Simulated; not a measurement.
Reactions of C₄H₈O (`C=COCC`).

Computed with an electronic-structure code on PBE0-D4/def2-TZVP structures; ΔE is electronic, products minus reactants. CBS: MP2 limit from def2 TZ/QZ plus the TZ coupled-cluster correction, frozen cores. This one scheme is used for every species. Functionals use def2-TZVPP. def2 core potentials past Kr. For Ge, Te outer-core shells are correlated without core-valence functions, which leaves a few kJ/mol of doubt a bond. Scalar relativity is left out up to krypton. Each species was taken in one conformer, which may not be the lowest.

```tsv
reaction	ωB97M-V (eV)	PBE0-D4 (eV)	PBE-D4 (eV)	r2SCAN-D4 (eV)	CCSD(T)/CBS(def2) (eV)
`C=COCC` + `N[CH2][GeH3]` → `CN[CH2][GeH3]` + `C=COC`	0.39	0.37	0.36	0.38	0.39
`C=COCC` + H₂ → `C=COC` + CH₄	-0.59	-0.59	-0.57	-0.58	-0.57
`C=COCC` + `C[SiH2][TeH]` → `C=C[Te][SiH2]C` + `CCO`	0.02	0.02	0.01	0.06	-0.11
`C=COCC` + `S[Si](Cl)(Cl)Cl` → `C=CS[Si](Cl)(Cl)Cl` + `CCO`	0.09	0.05	0.04	0.09	0.02
`C=COCC` + `CCB(F)F` → `CC(C)B(F)F` + `C=COC`	0.18	0.19	0.18	0.19	0.17
```

Largest T1 diagnostic: 0.012, for `C=COC`.

Wall times of runs on species here: PBE0-D4/def2-TZVP vibrational analysis (11 runs), 0.15 s to 3.7 min each. They ran on 2 to 4 threads of various AMD EPYC, Arm Neoverse and Intel Xeon processors (where recorded), plus one NVIDIA H100 GPU for one of the runs. Some shared hosts and GPUs; development build.
